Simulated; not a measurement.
In+, 48 electrons, occupied as [Kr] 4d10 5s2.

Method: scalar-relativistic Kohn-Sham, exchange-only B88, spin-polarised, spherical densities, finite nucleus; Fermi nuclear charge, rms radius 4.6156 fm; computed with a radial shooting solver on a logarithmic mesh with Libxc functionals.

Energy parts (eV):
part                   energy
total             -159988.149
kinetic            166814.545
electron-nucleus  -386588.715
Hartree             64070.391
exchange            -4284.370

Orbitals (lengths in bohr, moments of r in powers of bohr):
orbital  occ.  eigenvalue (eV)      <r>   <1/r>
1s          2        -27763.64  0.02971   51.85
2s          2        -4162.430   0.1285   11.82
2p          6        -3737.138   0.1122   11.38
3s          2        -794.6537   0.3487   4.180
3p          6        -655.3841   0.3472   3.982
3d         10        -439.0191   0.3244   3.753
4s          2        -125.8572   0.8478   1.634
4p          6         -84.3422   0.9218   1.477
4d         10         -24.8738    1.182   1.137
5s          2         -14.1462    2.506  0.5116

The highest occupied level is 5s at -14.146 eV. For comparison, the ionisation energy in NIST's Atomic Spectra Database is 18.870 eV (measured). In exact Kohn-Sham theory the highest level is minus the ionisation energy, but local and semilocal functionals leave it too shallow, through self-interaction and a potential that decays too fast; potentials with the right tail come closer. The density falls to 0.001 e/bohr^3 at r = 4.02 bohr.

Cost: the run behind this took 0.16 s on one thread (processor not recorded).
